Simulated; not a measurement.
The bohrium ion Bh12+, 95 electrons, occupied as [Rn] 5f9.

All-electron calculation, Dirac Kohn-Sham, BLYP, spin-unpolarised, spherical densities, point nucleus; open shells are shared between the two j in proportion to 2j + 1. Program: a radial shooting solver on a logarithmic mesh with Libxc functionals.

Energy parts (eV):
| part | energy |
|---|---|
| total | -1138623.47 |
| kinetic | 1574345.86 |
| electron-nucleus | -3085877.10 |
| Hartree | 390182.03 |
| exchange-correlation | -17274.26 |

Orbitals (lengths in bohr, moments of r in powers of bohr; r(max) is where P^2 peaks; r(90%) holds 90 % of the orbital's charge):
orbital     occ.  eigenvalue (eV)  r(90%)    r(max)  small-component weight
1s1/2          2        -170404.3  0.0201  0.005883                1.85e-01
2s1/2          2        -34049.63  0.0703   0.03761                4.51e-02
2p1/2          2        -32948.95  0.0599   0.02535                4.52e-02
2p3/2          4        -24527.47  0.0767   0.03652                3.52e-02
3s1/2          2        -9162.495   0.171    0.1077                1.58e-02
3p1/2          2        -8672.144   0.164   0.09868                1.57e-02
3p3/2          4        -6656.116   0.195    0.1205                1.27e-02
3d3/2          4        -5947.326   0.173   0.09142                1.26e-02
3d5/2          6        -5585.154   0.181   0.09686                1.20e-02
4s1/2          2        -2705.199   0.355    0.2385                6.05e-03
4p1/2          2        -2477.053   0.355    0.2336                5.94e-03
4p3/2          4        -1912.671   0.412    0.2739                4.79e-03
4d3/2          4        -1573.075   0.410    0.2600                4.57e-03
4d5/2          6        -1478.050   0.426    0.2706                4.32e-03
4f5/2          6        -1031.533   0.411    0.2227                3.98e-03
4f7/2          8        -1004.091   0.418    0.2272                3.87e-03
5s1/2          2        -830.0609   0.694    0.4781                2.24e-03
5p1/2          2        -732.2356   0.715    0.4852                2.12e-03
5p3/2          4        -574.1747   0.828    0.5614                1.68e-03
5d3/2          4        -434.9651   0.894    0.5835                1.46e-03
5d5/2          6        -411.4853   0.928    0.6053                1.37e-03
6s1/2          2        -294.4957    1.36    0.9396                7.19e-04
6p1/2          2        -258.4579    1.45    0.9862                6.46e-04
5f5/2    3.85714        -247.7608    1.11    0.6584                1.00e-03
5f7/2    5.14286        -242.8045    1.13    0.6701                9.72e-04
6p3/2          4        -219.2752    1.66     1.140                5.08e-04

The highest occupied level is 6p3/2 at -219.28 eV. The density falls to 0.001 e/bohr^3 at r = 2.40 bohr. Summed over all electrons, <r^2> = 26.98 bohr^2, which gives a Langevin (diamagnetic) susceptibility term of -21.4 x 10^-6 cm^3/mol. For comparison, the ionisation energy in NIST's Atomic Spectra Database is 255 eV (theoretical). In exact Kohn-Sham theory the highest level is minus the ionisation energy, but local and semilocal functionals leave it too shallow, through self-interaction and a potential that decays too fast; potentials with the right tail come closer.

Beside tabulated values, note that spin-unpolarised runs miss the spin-polarisation part of the exchange energy of open shells.

Run time: the run behind this needed 0.23 s (wall time) on one thread (processor not recorded).
